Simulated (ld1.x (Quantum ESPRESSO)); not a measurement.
**Plane-wave convergence, ultrasoft potential for aluminium**

```
Element                 : Al (Z = 13)
Generator               : ld1.x (Quantum ESPRESSO) 7.5
Type                    : ultrasoft
Functional              : PBE
Relativity              : non-relativistic
Frozen core             : [Ne]
Valence charge          : 3
Reference configuration : 3s2 3p1
Partial waves           : 3s (bound): rcut 2.10, rcutus 2.30 bohr; 3s channel at 3.8 Ry: rcut 2.10, rcutus 2.30 bohr; 3p (bound): rcut 2.40, rcutus 3.25 bohr; 3p channel at 0.3 Ry: rcut 2.40, rcutus 3.25 bohr; 3d channel at -0.05 Ry: rcut 2.40, rcutus 3.25 bohr; 3d channel at 0.75 Ry: rcut 2.40, rcutus 3.25 bohr
Local potential         : all-electron potential smoothed inside 2.15 bohr (lloc = -1)
Core correction         : none
Augmentation charge     : PSQ, inside the norm-conserving radii
```

The pseudo-atom Hamiltonian at the reference potential is diagonalised in spherical Bessel functions j_l(qr) that vanish at 20 bohr, with q² up to the cutoff. All-electron valence levels (Ry): 3s -0.5682, 3p -0.1999.

Task: How do the lowest levels (Ry) of each channel move with the cutoff, and are there ghosts?

Result:

```csv
cutoff (Ry),s #1,p #1,p #2,d #1,d #2,f #1,Σ f·Δε (mRy)
8,-0.5681,-0.1999,0.0242,0.0452,0.1248,0.1022,0.2
10,-0.5681,-0.1999,0.0242,0.0452,0.1248,0.1022,0.2
400,-0.5682,-0.1999,0.0242,0.0452,0.1248,0.1022,0.0
```

Result: no extra level below or beside the all-electron valence levels (s, p, d, f tested); 10 mRy is reached at 6 Ry and 1 mRy at 6 Ry.

Test run stopped at test 5 of 7 (negative rho), 1 before it not solved.

Cost: the calculation behind this took 1.4 s on one thread (processor not recorded).
